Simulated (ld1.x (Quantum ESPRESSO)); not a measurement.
**chromium (Cr): excitation energies, all-electron against TM**

Cr, norm-conserving Troullier–Martins (Kleinman–Bylander form), made with ld1.x (Quantum ESPRESSO) 7.5 (PBEsol, scalar-relativistic). Core [Ne], reference 3s2 3p6 3d4 4s0 4p0 (charge +2). Waves: 3s (bound): rc 1.00 bohr; 3p (bound): rc 0.95 bohr; 3d (bound): rc 1.90 bohr. Local part: the d channel. Core correction: none.

Energies are relative to the spin-unpolarised reference configuration 3s2 3p6 3d4 4s0 4p0; without spin polarisation the order of configurations can differ from experiment.

```
  valence configuration  charge  ΔE all-electron (eV)  error AE − PS (meV)
    3s2 3p6 3d5 4s1 4p0       0               -22.887                 -291
    3s2 3p6 3d5 4s0 4p0      +1               -16.014                  -37
    3s2 3p6 3d3 4s0 4p0      +3                30.705                  +27
3s2 3p6 3d5.5 4s0.5 4p0       0               -22.164                 -193
    3s2 3p6 3d4 4s2 4p0       0               -22.980                 -509
    3s2 3p6 3d4 4s1 4p0      +1               -14.877                 -303
    3s2 3p5 3d5 4s1 4p0      +1                28.529                 -370
```

Levels in the configuration 3s2 3p5 3d5 4s1 4p0:

```tsv
level	all-electron (eV)	pseudo (eV)
3s	-86.943	-87.187
3p	-58.329	-58.512
3d	-14.763	-14.805
4s	-11.564	-11.321
```

ld1.x printed “convergence not achieved” for 2 of the counted tests; their residual had stalled under 1e-8, short of the target of 1e-14.

Timing: the calculation behind this took 3 s (wall time) on one thread (processor not recorded).
